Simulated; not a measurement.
`CB(C)C[SiH3]` + `C=O` → `O=CC[SiH3]` + `CBC`  (formal exchange of groups at a C–B bond)

Isolated molecules relaxed with PBE0-D4/def2-TZVP; ΔE leaves out vibrations. CCSD(T)/CBS adds triple-zeta CCSD(T) − MP2 to the extrapolated MP2 energy (def2 sets, frozen cores). This one scheme is used for every species. One conformer a species, not always the lowest.

`CB(C)C[SiH3]`:

```xyz
16

C     1.652    0.869   -0.067
B     0.275    0.356    0.485
C     0.225   -0.399    1.859
C    -1.033    0.550   -0.338
Si   -1.174   -0.851   -1.586
H     2.227   -0.005   -0.406
H     2.262    1.320    0.722
H     1.588    1.562   -0.908
H     1.164   -0.883    2.140
H    -0.591   -1.122    1.941
H     0.032    0.364    2.628
H    -1.040    1.469   -0.934
H    -1.945    0.500    0.267
H    -1.180   -2.171   -0.898
H    -2.433   -0.729   -2.369
H    -0.028   -0.829   -2.535
```

`C=O`:

Cartesian coordinates in Å:
```
C 0.002 0.003 0.002
O -0.588 -0.839 -0.606
H -0.473 0.963 0.289
H 1.058 -0.127 0.315
```

`O=CC[SiH3]`:

Z-matrix (Å, degrees):
```
C
C 1 1.497
Si 1 1.889 2 112.7
H 1 1.097 2 108.4 3 -123.5
H 1 1.097 2 108.4 3 123.5
O 2 1.202 1 123.9 3 0.0
H 2 1.111 1 116.0 3 -180.0
H 3 1.483 1 110.6 2 -61.3
H 3 1.483 1 110.6 2 61.3
H 3 1.488 1 107.7 2 180.0
```

`CBC`:

Cartesian coordinates in Å:
```
C -0.661 -0.930 0.779
B 0.099 -0.342 -0.446
C 0.605 1.130 -0.518
H 0.082 -1.532 1.326
H -1.452 -1.634 0.508
H -1.048 -0.189 1.483
H 0.306 -1.062 -1.389
H 1.561 1.243 -1.034
H 0.634 1.656 0.440
H -0.127 1.661 -1.149
```

| species | CCSD(T)/CBS(def2) energy (Eh) |
| --- | --- |
| `CB(C)C[SiH3]` | -434.67777 |
| `C=O` | -114.39408 |
| `O=CC[SiH3]` | -443.94595 |
| `CBC` | -105.11307 |

Work out ΔE.

ΔE = (-443.94595) + (-105.11307) − (-434.67777) − (-114.39408) = 0.01283 Eh = +0.35 eV.

Largest T1 diagnostic among the species: 0.015.

In def2-TZVPP, CCSD(T) changes the Hartree–Fock value by +0.16 eV (the triples alone add +0.02 eV) and MP2 changes it by +0.18 eV. The D4 term adds +0.08 eV with B3LYP and +0.05 eV with PBE0; it sums over pairs of atoms, weighted by their polarisabilities, and B3LYP, whose exchange is more repulsive, gets the larger term. At CCSD(T), def2-SVP lies −0.05 eV from the extrapolated value and def2-TZVPP +0.00 eV.

B3LYP here is the variant with VWN-RPA as its local correlation; programs differ in this.

Wall-clock times of runs on species here (4 to 16 atoms): CCSD(T)/def2-SVP single point (4 runs), 0.3 to 9.5 s each; PBE0-D4/def2-TZVPP single point (4 runs), 0.35 to 4.3 s each; PBE0-D4/def2-TZVP relaxation (4 runs), 4.1 s to 2.2 min each; CCSD(T)/def2-TZVPP single point (4 runs), 1 s to 19 min each; PBE0-D4/def2-TZVP vibrational analysis (4 runs), 4 s to 4.9 min each. They ran on 2 to 4 threads of Arm Neoverse V1 (where recorded). Some hosts were shared with other jobs. The program was a development build.
